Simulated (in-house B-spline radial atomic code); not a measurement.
Ionisation energies with and without relativity, with size and susceptibility from the Dirac run. Dirac energy differences include first-order Breit, QED and recoil terms. NIST's values go from ground level to ground level; the uncertainty of those that are theory runs from under 0.1 % in few-electron ions to several per cent in heavy many-electron ones. Computed with a B-spline radial code for spherical atoms: non-relativistic Hartree-Fock and Dirac-Hartree-Fock, averages of the configuration (point nuclei without relativity, finite nuclei with it).

For ions that NIST doesn't list, the configuration is carried over from the isoelectronic series.

Some pairs differ by more than the removed electron.

| ion | configuration | configuration after | ionisation non-relativistic (eV) | ionisation Dirac Breit and QED (eV) | tabulated value (eV) | radius at density 0.001 (bohr) | diamagnetic susceptibility (10⁻⁶ cm³/mol) |
| --- | --- | --- | --- | --- | --- | --- | --- |
| Li | [He] 2s1 | 1s2 | 5.342 | 5.342 | 5.391715 | 4.169 | -14.754 |
| Be | [He] 2s2 | [He] 2s1 | ? | ? | ? | ? | ? |
| Sc | [Ar] 3d1 4s2 | [Ar] 3d1 4s1 | 5.489 | 5.520 | 6.56149 | 5.034 | -41.81 |
| Mn | [Ar] 3d5 4s2 | [Ar] 3d5 4s1 | 6.562 | 6.636 | 7.434038 | 4.65 | -33.709 |
| Co | [Ar] 3d7 4s2 | [Ar] 3d8 | 6.198 | 6.640 | 7.88101 | 4.502 | -30.775 |
| Ge | [Ar] 3d10 4s2 4p2 | [Ar] 3d10 4s2 4p1 | ? | ? | ? | ? | ? |
| Se | [Ar] 3d10 4s2 4p4 | [Ar] 3d10 4s2 4p3 | 9.940 | 9.906 | 9.752368 | 4.283 | -32.466 |
| Sn | [Kr] 4d10 5s2 5p2 | [Kr] 4d10 5s2 5p1 | 6.418 | 6.366 | 7.343918 | 4.786 | -49.247 |
| Er | [Xe] 4f12 6s2 | [Xe] 4f12 6s1 | 4.706 | 5.028 | 6.1077 | 5.216 | -63.22 |
| Tl | [Xe] 4f14 5d10 6s2 6p1 | [Xe] 4f14 5d10 6s2 | ? | ? | ? | ? | ? |
| Bi | [Xe] 4f14 5d10 6s2 6p3 | [Xe] 4f14 5d10 6s2 6p2 | 7.357 | 7.351 | 7.285516 | 4.804 | -60.365 |
| Np | [Rn] 5f4 6d1 7s2 | [Rn] 5f4 6d1 7s1 | 4.411 | 5.326 | 6.26554 | 5.422 | -84.829 |
| Md | [Rn] 5f13 7s2 | [Rn] 5f13 7s1 | 4.445 | 5.397 | 6.58 | 5.102 | -71.503 |
| Cn | [Rn] 5f14 6d10 7s2 | [Rn] 5f14 6d10 7s1 | 6.240 | 11.573 | - | 4.299 | -61.767 |

Question: Fill in the row of Be.

Answer: ionisation non-relativistic (eV): 8.044; ionisation Dirac Breit and QED (eV): 8.045; tabulated value (eV): 9.322699; radius at density 0.001 (bohr): 4.17; diamagnetic susceptibility (10⁻⁶ cm³/mol): -13.712.

Question: Fill in the row of Ge.

Answer: ionisation non-relativistic (eV): 6.908; ionisation Dirac Breit and QED (eV): 6.875; tabulated value (eV): 7.899435; radius at density 0.001 (bohr): 4.504; diamagnetic susceptibility (10⁻⁶ cm³/mol): -33.075.

Question: Fill in the row of Tl.

Answer: ionisation non-relativistic (eV): 5.067; ionisation Dirac Breit and QED (eV): 4.969; tabulated value (eV): 6.108287; radius at density 0.001 (bohr): 4.663; diamagnetic susceptibility (10⁻⁶ cm³/mol): -56.591.

Timing: 56 timed runs behind this took 0.02 to 2.7 s of wall time each (median 0.26 s), on one thread (processor not recorded).
